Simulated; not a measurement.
Program: an electronic-structure code.

input.yaml

```yaml
crystal:
  periodic: [false, false, false]
  atoms:
    - { symbol: Si, position_ang: [-0.489012, -1.016665, -0.135515] }
    - { symbol: O, position_ang: [0.577119, 0.168682, 0.325733] }
    - { symbol: Cl, position_ang: [0.435894, -2.358538, -1.398992] }
    - { symbol: Cl, position_ang: [-1.173178, -2.041976, 1.518389] }
    - { symbol: H, position_ang: [-1.595548, -0.332653, -0.820398] }
    - { symbol: H, position_ang: [0.467222, 2.118968, -0.025899] }
    - { symbol: Br, position_ang: [0.402239, 3.535742, -0.278911] }
    - { symbol: H, position_ang: [1.375164, -0.073462, 0.815692] }
basis:
  gaussian: { orbitals: def2-SVP }
hamiltonian:
  xc: b3lyp
neb:
  order_check: false
  images: 5
  f_tol: 0.05
  max_iterations: 8
  final_atoms:
    - { symbol: Si, position_ang: [-1.0990499, -0.44639319, -0.59972007] }
    - { symbol: O, position_ang: [1.9654586, 0.38920956, 0.74519709] }
    - { symbol: Cl, position_ang: [0.30956868, -1.3916181, -1.74375105] }
    - { symbol: Cl, position_ang: [-1.01521499, -1.06047628, 1.37246475] }
    - { symbol: H, position_ang: [-2.44125197, -0.7799523, -1.11415604] }
    - { symbol: H, position_ang: [1.69903674, 1.28461688, 0.49396737] }
    - { symbol: Br, position_ang: [-0.88795017, 1.77330122, -0.71374893] }
    - { symbol: H, position_ang: [1.46930302, 0.23141021, 1.55984588] }
  initial_path:
    images:
      - { positions_ang: [[-0.489012, -1.016665, -0.135515], [0.577119, 0.168682, 0.325733], [0.435894, -2.358538, -1.398992], [-1.173178, -2.041976, 1.518389], [-1.595548, -0.332653, -0.820398], [0.467222, 2.118968, -0.025899], [0.402239, 3.535742, -0.278911], [1.375164, -0.073462, 0.815692]] }
      - { positions_ang: [[-0.50233651, -0.85704102, -0.21097926], [0.69819036, 0.20850439, 0.49514639], [0.39826193, -2.04044102, -1.57776452], [-1.00912924, -2.04744022, 1.35025874], [-1.67631249, -0.20447988, -0.62219007], [0.64511975, 1.88830703, 0.07501063], [0.27090832, 2.99361697, -0.64557893], [1.17519788, 0.05907174, 1.13619603]] }
      - { positions_ang: [[-0.51566103, -0.69741704, -0.28644352], [0.81926172, 0.24832679, 0.66455978], [0.36062987, -1.72234405, -1.75653705], [-0.84508048, -2.05290444, 1.18212849], [-1.75707697, -0.07630675, -0.42398214], [0.82301749, 1.65764607, 0.17592026], [0.13957764, 2.45149195, -1.01224687], [0.97523176, 0.19160548, 1.45670005]] }
      - { positions_ang: [[-0.52898554, -0.53779306, -0.36190779], [0.94033308, 0.28814918, 0.83397317], [0.3229978, -1.40424707, -1.93530957], [-0.68103172, -2.05836866, 1.01399823], [-1.83784146, 0.05186637, -0.22577422], [1.00091524, 1.4269851, 0.27682989], [0.00824695, 1.90936692, -1.3789148], [0.77526564, 0.32413921, 1.77720408]] }
      - { positions_ang: [[-0.71900699, -0.50732644, -0.44117855], [1.28204158, 0.32183598, 0.80438115], [0.31852143, -1.40003741, -1.87145673], [-0.79242614, -1.72573786, 1.13348707], [-2.03897829, -0.22540652, -0.52190149], [1.2336224, 1.37952903, 0.34920905], [-0.29048542, 1.86401169, -1.15719284], [1.00661143, 0.29322955, 1.70475135]] }
      - { positions_ang: [[-0.90902845, -0.47685981, -0.52044931], [1.62375009, 0.35552277, 0.77478912], [0.31404506, -1.39582776, -1.80760389], [-0.90382057, -1.39310707, 1.25297591], [-2.24011513, -0.50267941, -0.81802877], [1.46632957, 1.33207295, 0.42158821], [-0.5892178, 1.81865645, -0.93547089], [1.23795723, 0.26231988, 1.63229862]] }
      - { positions_ang: [[-1.0990499, -0.44639319, -0.59972007], [1.9654586, 0.38920956, 0.74519709], [0.30956868, -1.3916181, -1.74375105], [-1.01521499, -1.06047628, 1.37246475], [-2.44125197, -0.7799523, -1.11415604], [1.69903674, 1.28461688, 0.49396737], [-0.88795017, 1.77330122, -0.71374893], [1.46930302, 0.23141021, 1.55984588]] }
  spring: -5.0
```

Run as:

```bash
$ dft run input.yaml --threads 2 --pin off --max-ram 3072MiB --backend cpu --events-out ev --progress --plain --runs-dir out
```

Question: What happens when this is run?

Answer: The input was rejected before any iteration.

```
Error: invalid value for `neb.spring`: must be finite and > 0; got -5 eV/Å²
```

The B3LYP/def2-SVP path search behind this (8 atoms in its input) lasted 0.02 s of wall time on 2 threads of Intel Xeon Platinum 8488C (Sapphire Rapids). The host was shared, and the program was a development build.
